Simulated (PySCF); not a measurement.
# [Ti(N(CH3)2)4] (charge 0, multiplicity 1)

These are TPSSh-D3(BJ)/def2-TZVP // TPSS-D3(BJ)/def2-SVP (PySCF 2.14.0) values and carry that method's errors.

```
Item                                                              Value
----------------------------------------  -----------------------------
HOMO                                                           -5.11 eV
dipole moment                                                    0.00 D
HOMO–LUMO gap                                                   4.10 eV
LUMO                                                           -1.01 eV
charge on the central atom (Mulliken)                            0.94 e
charge on the central atom (meta-Löwdin)                         1.12 e
total energy                                              -1388.1692 Ha
cost                                      very roughly 120 core-minutes
```

```xyz
37

Ti     0.2411     0.0098    -0.2708
N      1.2344     1.4221    -1.1055
C      0.9445     2.8413    -1.1399
C      2.4064     1.0432    -1.8779
H      1.7805     3.4444    -0.7203
H      0.7740     3.2035    -2.1790
H      0.0361     3.0577    -0.5537
H      2.3142     1.3400    -2.9467
H      3.3345     1.5143    -1.4842
H      2.5439    -0.0536    -1.8440
N      0.0321    -1.4477    -1.4997
C      0.2399    -2.8639    -1.2754
C     -0.3160    -1.1152    -2.8716
H     -0.6755    -3.4563    -1.4986
H      1.0528    -3.2699    -1.9192
H      0.5193    -3.0453    -0.2244
H      0.4604    -1.4565    -3.5924
H     -1.2789    -1.5795    -3.1808
H     -0.4188    -0.0196    -2.9811
N      1.1835    -0.5995     1.2845
C      2.5484    -0.3272     1.6870
C      0.4339    -1.3896     2.2477
H      2.5925     0.2225     2.6544
H      3.1347    -1.2638     1.8202
H      3.0536     0.2894     0.9252
H      0.8764    -2.4006     2.3909
H      0.3970    -0.9017     3.2474
H     -0.6072    -1.5228     1.8995
N     -1.4888     0.6645     0.2352
C     -2.7788     0.3869    -0.3632
C     -1.5593     1.5042     1.4201
H     -3.4645    -0.1237     0.3503
H     -3.2906     1.3186    -0.6928
H     -2.6570    -0.2680    -1.2418
H     -1.9714     2.5124     1.1918
H     -2.2032     1.0564     2.2100
H     -0.5486     1.6413     1.8475
```
